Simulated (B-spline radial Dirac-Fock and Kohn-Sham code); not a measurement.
## Relativistic shifts of the levels of Lr²⁹⁺

System: lawrencium as Lr²⁹⁺ in the configuration 1s2 2s2 2p6 3s2 3p6 3d10 4s2 4p6 4d10 4f14 5s2 5p6 5d6.

Both columns are ΔSCF binding energies of the configuration average from a radial B-spline solver: non-relativistic Hartree-Fock with a point nucleus, and Dirac-Fock with a finite nucleus and the Coulomb interaction alone, averaged over the two j levels with weights 2j+1.

| shell | Hartree-Fock (eV) | Dirac-Fock (eV) | shift (eV) | shift (%) |
| --- | --- | --- | --- | --- |
| 1s | 128529.0 | 154914.3 | +26385.32 | +20.53 |
| 2s | 23651.6 | 31109.7 | +7458.13 | +31.53 |
| 2p | 22966.2 | 25572.6 | +2606.39 | +11.35 |
| 3s | 6856.1 | 8818.2 | +1962.14 | +28.62 |
| 3p | 6514.5 | 7277.7 | +763.15 | +11.71 |
| 3d | 5883.2 | 5856.9 | -26.36 | -0.45 |
| 4s | 2447.6 | 3018.3 | +570.67 | +23.32 |
| 4p | 2282.1 | 2500.5 | +218.43 | +9.57 |
| 4d | 1974.2 | 1967.5 | -6.70 | -0.34 |
| 4f | 1544.6 | 1486.9 | -57.77 | -3.74 |
| 5s | 1111.4 | 1288.9 | +177.58 | +15.98 |
| 5p | 1033.5 | 1100.2 | +66.78 | +6.46 |
| 5d | 898.5 | 897.0 | -1.47 | -0.16 |

Relativity binds 1s, 2s, 2p, 3s, 3p, 4s, 4p, 5s, 5p more strongly, among those listed most of all 2s in relative terms, and 3d, 4d, 4f, 5d more weakly, because the contracted s and p shells screen the nucleus better.

Values without a named source are computed, but for edge energies of neutral atoms, which are taken from tables.
